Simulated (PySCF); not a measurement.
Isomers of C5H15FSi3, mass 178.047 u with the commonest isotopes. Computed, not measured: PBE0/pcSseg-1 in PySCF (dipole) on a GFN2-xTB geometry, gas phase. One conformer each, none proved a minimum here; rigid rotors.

Task: Order these by out-of-plane moment Σ m c² = (Ia + Ib − Ic)/2, smallest first.
A. `[CH3:1][SiH2:2][CH2:3][C@@H:4]1[CH2:5][CH2:6][SiH2:7][Si@H:8]1[F:9]` with C1–Si2–C3–C4 49°, Si2–C3–C4–C5 -175°, C3–C4–C5–C6 -179°, C4–C5–C6–Si7 52°, C5–C6–Si7–Si8 -25°, C6–Si7–Si8–F9 -113°
B. `[CH3:1][SiH2:2][CH2:3][C@@H:4]1[SiH2:5][CH2:6][SiH2:7][C@H:8]1[F:9]` with C1–Si2–C3–C4 160°, Si2–C3–C4–Si5 -179°, C3–C4–Si5–C6 -82°, C4–Si5–C6–Si7 -18°, Si5–C6–Si7–C8 -3°, C6–Si7–C8–F9 -87°
C. `[CH3:1][Si@@H:2]1[CH2:3][Si@@H:4]([CH2:5][CH2:6][SiH3:7])[C@H:8]1[F:9]` with C3–Si4–C5–C6 167°, Si4–C5–C6–Si7 -179°, C1–Si2–C3–Si4 -122°, Si2–C3–Si4–C5 -107°, C3–Si4–C8–F9 -125°, C1–Si2–C8–Si4 123°
D. `[CH2:1]=[CH:2][CH2:3][CH2:4][Si:5]([SiH3:6])([SiH3:7])[CH2:8][F:9]` with C1–C2–C3–C4 -117°, C2–C3–C4–Si5 -63°, C3–C4–Si5–Si6 75°, C4–Si5–C8–F9 -174°
E. `[F:1][CH2:2]/[CH:3]=[CH:4]\[SiH2:5][C@H:6]([SiH3:7])[CH2:8][SiH3:9]` with F1–C2–C3–C4 148°, C3–C4–Si5–C6 173°, C4–Si5–C6–Si7 70°, Si5–C6–C8–Si9 -65°
F. `[CH2:1]=[CH:2][Si@:3]([CH3:4])([CH2:5][SiH3:6])[CH2:7][SiH2:8][F:9]` with C1–C2–Si3–C4 149°, C2–Si3–C5–Si6 60°, C2–Si3–C7–Si8 52°, Si3–C7–Si8–F9 52°
G. `[CH3:1][CH2:2][C@@H:3]1[SiH2:4][Si@H:5]([CH2:6][SiH3:7])[C@H:8]1[F:9]` with C1–C2–C3–Si4 -66°, Si4–Si5–C6–Si7 -47°, C2–C3–Si4–Si5 -136°, C3–Si4–Si5–C6 120°, Si4–Si5–C8–F9 -132°, C2–C3–C8–Si5 141°
H. `[CH3:1][SiH2:2][CH2:3][Si@@H:4]1[CH2:5][CH2:6][SiH2:7][C@H:8]1[F:9]` with C1–Si2–C3–Si4 64°, Si2–C3–Si4–C5 177°, C3–Si4–C5–C6 -152°, Si4–C5–C6–Si7 45°, C5–C6–Si7–C8 -35°, C6–Si7–C8–F9 -108°

Result: C (58.12 u·Å²), E (67.45 u·Å²), A (75.24 u·Å²), H (79.25 u·Å²), B (138.20 u·Å²), G (174.93 u·Å²), F (177.78 u·Å²), D (202.68 u·Å²).

Task: Order these by dipole moment, largest first.
A. `[CH2:1]=[CH:2][CH2:3][CH2:4][Si:5]([SiH3:6])([SiH3:7])[CH2:8][F:9]` with C1–C2–C3–C4 -117°, C2–C3–C4–Si5 -63°, C3–C4–Si5–Si6 75°, C4–Si5–C8–F9 -174°
B. `[CH2:1]=[CH:2][Si@:3]([CH3:4])([CH2:5][SiH3:6])[CH2:7][SiH2:8][F:9]` with C1–C2–Si3–C4 149°, C2–Si3–C5–Si6 60°, C2–Si3–C7–Si8 52°, Si3–C7–Si8–F9 52°
C. `[CH3:1][CH2:2][C@@H:3]1[SiH2:4][Si@H:5]([CH2:6][SiH3:7])[C@H:8]1[F:9]` with C1–C2–C3–Si4 -66°, Si4–Si5–C6–Si7 -47°, C2–C3–Si4–Si5 -136°, C3–Si4–Si5–C6 120°, Si4–Si5–C8–F9 -132°, C2–C3–C8–Si5 141°
D. `[CH3:1][SiH2:2][CH2:3][C@@H:4]1[SiH2:5][CH2:6][SiH2:7][C@H:8]1[F:9]` with C1–Si2–C3–C4 160°, Si2–C3–C4–Si5 -179°, C3–C4–Si5–C6 -82°, C4–Si5–C6–Si7 -18°, Si5–C6–Si7–C8 -3°, C6–Si7–C8–F9 -87°
E. `[F:1][CH2:2]/[CH:3]=[CH:4]\[SiH2:5][C@H:6]([SiH3:7])[CH2:8][SiH3:9]` with F1–C2–C3–C4 148°, C3–C4–Si5–C6 173°, C4–Si5–C6–Si7 70°, Si5–C6–C8–Si9 -65°

Result: A (2.42 D), D (2.25 D), B (1.99 D), E (1.85 D), C (1.66 D).

Task: Order these by radius of gyration √(Σ m r²/M), largest first.
A. `[CH2:1]=[CH:2][Si@:3]([CH3:4])([CH2:5][SiH3:6])[CH2:7][SiH2:8][F:9]` with C1–C2–Si3–C4 149°, C2–Si3–C5–Si6 60°, C2–Si3–C7–Si8 52°, Si3–C7–Si8–F9 52°
B. `[CH3:1][SiH2:2][CH2:3][Si@@H:4]1[CH2:5][CH2:6][SiH2:7][C@H:8]1[F:9]` with C1–Si2–C3–Si4 64°, Si2–C3–Si4–C5 177°, C3–Si4–C5–C6 -152°, Si4–C5–C6–Si7 45°, C5–C6–Si7–C8 -35°, C6–Si7–C8–F9 -108°
C. `[F:1][CH2:2]/[CH:3]=[CH:4]\[SiH2:5][C@H:6]([SiH3:7])[CH2:8][SiH3:9]` with F1–C2–C3–C4 148°, C3–C4–Si5–C6 173°, C4–Si5–C6–Si7 70°, Si5–C6–C8–Si9 -65°
D. `[CH2:1]=[CH:2][CH2:3][CH2:4][Si:5]([SiH3:6])([SiH3:7])[CH2:8][F:9]` with C1–C2–C3–C4 -117°, C2–C3–C4–Si5 -63°, C3–C4–Si5–Si6 75°, C4–Si5–C8–F9 -174°
E. `[CH3:1][SiH2:2][CH2:3][C@@H:4]1[SiH2:5][CH2:6][SiH2:7][C@H:8]1[F:9]` with C1–Si2–C3–C4 160°, Si2–C3–C4–Si5 -179°, C3–C4–Si5–C6 -82°, C4–Si5–C6–Si7 -18°, Si5–C6–Si7–C8 -3°, C6–Si7–C8–F9 -87°
F. `[CH3:1][Si@@H:2]1[CH2:3][Si@@H:4]([CH2:5][CH2:6][SiH3:7])[C@H:8]1[F:9]` with C3–Si4–C5–C6 167°, Si4–C5–C6–Si7 -179°, C1–Si2–C3–Si4 -122°, Si2–C3–Si4–C5 -107°, C3–Si4–C8–F9 -125°, C1–Si2–C8–Si4 123°

Result: C (2.896 Å), F (2.812 Å), B (2.583 Å), D (2.545 Å), E (2.508 Å), A (2.477 Å).

| SMILES | point group | Ia (u·Å²) | Ib (u·Å²) | Ic (u·Å²) | κ | μa (D) | μb (D) | μc (D) |
| --- | --- | --- | --- | --- | --- | --- | --- | --- |
| C[SiH2]C[C@@H]1[SiH2]C[SiH2][C@H]1F | C1 | 340.90 | 917.64 | 982.13 | -0.93 | 1.05 | 1.21 | 1.58 |
| CC[C@@H]1[SiH2][Si@H](C[SiH3])[C@H]1F | C1 | 411.47 | 870.48 | 932.08 | -0.89 | 0.81 | 1.32 | 0.61 |
| C=C[Si@](C)(C[SiH3])C[SiH2]F | C1 | 427.33 | 842.97 | 914.73 | -0.85 | 0.48 | 1.93 | 0.08 |
| FC/C=C\[SiH2][C@H]([SiH3])C[SiH3] | C1 | 426.83 | 1133.69 | 1425.61 | -0.78 | 1.74 | 0.59 | 0.19 |
| C=CCC[Si]([SiH3])([SiH3])CF | C1 | 450.64 | 904.81 | 950.09 | -0.91 | 1.81 | 1.61 | 0.15 |
| C[SiH2]C[Si@@H]1CC[SiH2][C@H]1F | C1 | 289.28 | 978.10 | 1108.89 | -0.91 | 0.07 | 2.22 | 0.55 |
| C[Si@@H]1C[Si@@H](CC[SiH3])[C@H]1F | C1 | 219.39 | 1246.21 | 1349.36 | -0.97 | 1.62 | 1.55 | 0.48 |
| C[SiH2]C[C@@H]1CC[SiH2][Si@H]1F | C1 | 306.82 | 857.87 | 1014.20 | -0.84 | 0.92 | 1.82 | 0.11 |

Run times: 8 timed runs behind this (PBE0/pcSseg-1 NMR shielding; inputs of 24 atoms) took 95 s to 2.4 min of wall time each (median 1.9 min), on one thread of Arm Neoverse N1 or Arm Neoverse V1. The hosts were shared, so the times are rough.
